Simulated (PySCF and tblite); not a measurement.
Values are calculated unless marked as measured or tabulated.
2 E/Z isomers of C₆H₄F₆, numbered alike:

| isomer | SMILES | descriptors |
| --- | --- | --- |
| A | [CH3:1]/[C:2](=[CH:3]\[C:4]([F:5])([F:6])[F:7])[C:8]([F:9])=[C:10]([F:11])[F:12] | 2=3 E |
| B | [CH3:1]/[C:2](=[CH:3]/[C:4]([F:5])([F:6])[F:7])[C:8]([F:9])=[C:10]([F:11])[F:12] | 2=3 Z |

Each isomer is a Boltzmann average at 298.15 K over at most 4 conformers: GFN2-xTB geometries, energies CAM-B3LYP/pcSseg-1 (D3(BJ) added where defined), GIAO shieldings CAM-B3LYP/pcSseg-1, GFN2-xTB thermal terms. Programs: PySCF with density fitting and tblite.

Question: What shifts does each isomer give (ppm)?

Answer: 
A: ¹H (against TMS): 6.09 (H3, 1H), 2.33 (H1, 3H). ¹³C (against TMS): 174.9 (C10), 152.3 (C2), 141.5 (C8), 135.2 (C4), 126.8 (C3), 17.3 (C1). ¹⁹F (against CFCl3): -60.5 (F5/F6/F7), -85.5 (F12), -96.0 (F11), -190.3 (F9).

B: ¹H (against TMS): 5.77 (H3, 1H), 2.20 (H1, 3H). ¹³C (against TMS): 173.0 (C10), 147.2 (C2), 139.1 (C8), 133.3 (C4), 129.2 (C3), 23.2 (C1). ¹⁹F (against CFCl3): -65.7 (F5/F6/F7), -88.4 (F11), -97.1 (F12), -185.5 (F9).

Question: Which carbons tell the isomers apart best?

Answer: C1: 17.3 in A, 23.2 in B; C2: 152.3 in A, 147.2 in B; C3: 126.8 in A, 129.2 in B ppm.

Unscaled ¹⁹F shifts at such levels can be off by tens of ppm; differences between conformers or isomers are more reliable. Shifts are unscaled: against experiment ¹³C can be off by 15 ppm or more and ¹H by 0.8 ppm. The search found a single conformer for at least one isomer; other rotamers may be missing. At least one structure keeps an imaginary mode at the tight-binding level.

Time and hardware: the run behind this (16 atoms in its input) took 5.2 min of wall time on one thread of Arm Neoverse V1, with a peak memory of 1.2 GiB. The host was shared with other jobs.
